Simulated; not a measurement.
Compare A (`CO[SiH2]OC`) with its isomer B (`C[Si](C)(O)O`).

Computed with an electronic-structure code on PBE0-D4/def2-TZVP structures; ΔE is electronic, products minus reactants. CCSD(T)/CBS adds triple-zeta CCSD(T) − MP2 to the extrapolated MP2 energy (def2 sets, frozen cores). Functionals use def2-TZVPP. B3LYP here is the variant with VWN-RPA as its local correlation; programs differ in this. Each species was taken in one conformer, which may not be the lowest.

A:

Z-matrix (Å, degrees):
```
C
O 1 1.410
H 1 1.095 2 111.2
H 1 1.096 2 111.6 3 121.2
H 1 1.091 2 108.4 3 -119.3
Si 2 1.636 1 123.5 3 -75.6
O 6 1.636 2 113.5 1 66.6
H 6 1.482 2 110.4 1 -50.3
H 6 1.483 2 104.4 1 -173.1
C 7 1.410 6 123.5 2 66.6
H 10 1.095 7 111.2 6 -75.6
H 10 1.091 7 108.4 6 165.1
H 10 1.096 7 111.7 6 45.6
```

B:

Z-matrix (Å, degrees):
```
C
Si 1 1.866
H 1 1.094 2 111.6
H 1 1.094 2 111.4 3 120.8
H 1 1.093 2 110.5 3 -119.6
C 2 1.853 1 111.8 3 60.7
O 2 1.654 1 109.0 3 -63.3
O 2 1.644 1 111.9 3 179.0
H 6 1.093 2 110.9 1 63.6
H 6 1.092 2 110.3 1 -176.7
H 6 1.093 2 111.2 1 -56.7
H 7 0.957 2 117.4 1 24.2
H 8 0.958 2 116.7 1 78.0
```

Q: Which isomer does CCSD(T)/CBS put lower? Give the gap. (An estimate is asked.)

A: The calculation gave: B, by 50.2 kcal/mol.

Q: Give E(B) − E(A) in kcal/mol with r2SCAN-D4, PBE-D4, B3LYP-D4, B2PLYP, CCSD/def2-TZVPP, HF/def2-TZVPP, B3LYP. (Best estimate.)

A: Computed: r2SCAN-D4 -50.6, PBE-D4 -48.7, B3LYP-D4 -46.4, B2PLYP -47.5, CCSD/def2-TZVPP -48.2, HF/def2-TZVPP -42.1, B3LYP -45.6. None reverses the order clearly.

Q: Does the order hold for the free energy at 298.15 K (harmonic terms from PBE0-D4)? (Best estimate.)

A: Computed: Yes: G(B) − G(A) = -50.3 kcal/mol, for one conformer each. Modes under 60 cm⁻¹, often nearly free rotors, make the harmonic entropy too high.

Largest T1 diagnostic: 0.011.

Leaving LDA and LC-ωPBE aside and taking each functional with its dispersion term where it has one, the values, not all of them listed here, spread over 5.8 kcal/mol, from r2SCAN0-D4 to BLYP-D4. LDA lies −1.6 kcal/mol from PBE without D4. In def2-TZVPP, CCSD(T) changes the Hartree–Fock value by −6.5 kcal/mol (the triples alone add −0.4 kcal/mol) and MP2 changes it by −9.4 kcal/mol.

Wall-clock times of runs on species here (13 atoms): BLYP-D4/def2-TZVPP single point (2 runs), 2.1 to 2.2 s each; LC-wPBE/def2-TZVPP single point (2 runs), 2.6 to 3.1 s each; r2SCAN-D4/def2-TZVPP single point (2 runs), 4.7 to 5 s each; r2SCAN0-D4/def2-TZVPP single point (2 runs), 4.7 to 5.5 s each; PBE0-D4/def2-TZVP relaxation (2 runs), 53 to 75 s each; PBE0-D4/def2-TZVP vibrational analysis (2 runs), 3 to 3.4 min each. They ran on 4 threads of Arm Neoverse V2 or Intel Xeon Platinum 8259CL. The hosts were shared, and the program was a development build.
